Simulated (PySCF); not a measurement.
A mixed set of molecules. Level of theory: TDDFT CAM-B3LYP/def2-SVPD, vertical, gas phase, core orbitals frozen in the response (PySCF 2.14.0, density-fitted response routines). Geometries: PBE0-D3(BJ)/def2-SVP; one conformer of each isolated species. Triplets are in the Tamm–Dancoff approximation.

Question: Rank by computed HOMO–LUMO gap, lowest first.
A. `F/C(CCl)=C/C(=C(F)F)F` (C5H3ClF4)
B. `CCCCNC(C)=O` (C6H13NO)
C. `C=CC(=C)C` (C5H8)
D. `[C-]#CC#CC#[O+]` (C5O)
E. `FCc1ccc(Cl)cc1` (C7H6ClF)
F. `BCBC` (C2H8B2)
G. `C=C1CCC1` (C5H8)
H. `C1=Cc2ccccc2[SiH2]1` (C8H8Si)

Answer: D (6.62 eV), H (7.41 eV), A (7.72 eV), C (8.21 eV), E (8.57 eV), F (9.36 eV), G (9.62 eV), B (9.78 eV).

```csv
SMILES,gap (eV),first f ≥ 0.01 (nm),T1 (eV),f (S1),LUMO (eV),S1 mainly
[C-]#CC#CC#[O+],6.62,317,2.16,0.000,-2.92,H-1/H→L/L+1 (99%)
C1=Cc2ccccc2[SiH2]1,7.41,275,3.04,0.092,-0.38,H→L (90%)
FC(F)=C(F)/C=C(/F)CCl,7.72,228,–,0.750,-0.61,H→L (97%)
C=CC(=C)C,8.21,212,3.21,0.629,0.26,H→L (98%)
FCc1ccc(Cl)cc1,8.57,212,–,0.007,0.24,H→L (46%)
BCBC,9.36,224,4.81,0.002,-0.79,H→L (84%)
C=C1CCC1,9.62,181,4.19,0.239,1.28,H→L (79%)
CCCCNC(C)=O,9.78,174,5.31,0.001,1.07,H-1→L+3 (50%)
```

H and L stand for HOMO and LUMO; a dash means that no computed state gives the value. A slash joins orbitals within 0.01 eV of each other, whose weights are summed (≥ marks a lower bound).

Run times: 8 timed runs behind this (TDDFT CAM-B3LYP/def2-SVPD; inputs of 6 to 21 atoms) needed 31 s to 5.3 min of wall time each (median 83 s), on one thread of Arm Neoverse V1 or Intel Xeon Platinum 8488C (where recorded). Some hosts were shared with other jobs.
